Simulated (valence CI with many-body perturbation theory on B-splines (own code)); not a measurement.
**Basis-set convergence for Ra²⁴⁺**

Computed by configuration interaction combined with many-body perturbation theory (CI+MBPT): four valence electrons over a frozen Dirac-Fock core [Kr] 4d10 4f14, radial functions for each j: 9 s, 9 p, 8 d, 6 f, 3 g, 1 h, with the one-electron correlation potential Σ1 (screened to all orders), the two-electron term Σ2, the three-electron term Σ3, Breit, model QED; selected single and double excitations, second order for the rest, scaled by the run's own slope (own B-spline code, finite nucleus).

No measured spectrum was set against this ion. As an estimate, levels hold to about 250 cm⁻¹ or 0.2 % of their energy and the worst to 1 %, as in measured heavy ions of charge 2 to 7. The list stops below the first excitations out of the core.

The reference run has the lowest level (5s^2 5p1/2^2) J=0 and an ionisation energy of 720.640 eV. Its largest variational space holds 12502 state functions.

Levels are named by their leading jj configuration (3d3/2^4 stands for four electrons in 3d with j = 3/2), which in mixed levels can hold well under half, so a name can repeat and another be missing.

Changed runs:
A. basis 6 s, 6 p, 5 d, 3 f, 1 g
B. basis 5 s, 5 p, 4 d, 2 f

Excitation energies of the reference run in cm⁻¹, and shifts in cm⁻¹:

```csv
Level,Reference,A,B
(5s^2 5p1/2 5p3/2) J=1,384450,-120,-324
(5s^2 5p1/2 5p3/2) J=2,403554,-36,+4.3
(5s^2 5p3/2^2) J=2,803057,-117,-205
(5s^2 5p3/2^2) J=0,844711,-1.0,+191
(5s 5p1/2^2 5p3/2) J=2,848172,-159,-314
(5s 5p1/2^2 5p3/2) J=1,910879,-20,+127
Ionisation energy (eV),720.640,-0.041,-0.112
```

Cost: 3 timed runs behind this needed 94 s to 2.1 min of wall time each, on one thread of Arm Neoverse N1. The hosts were shared with other jobs, which can slow a run.
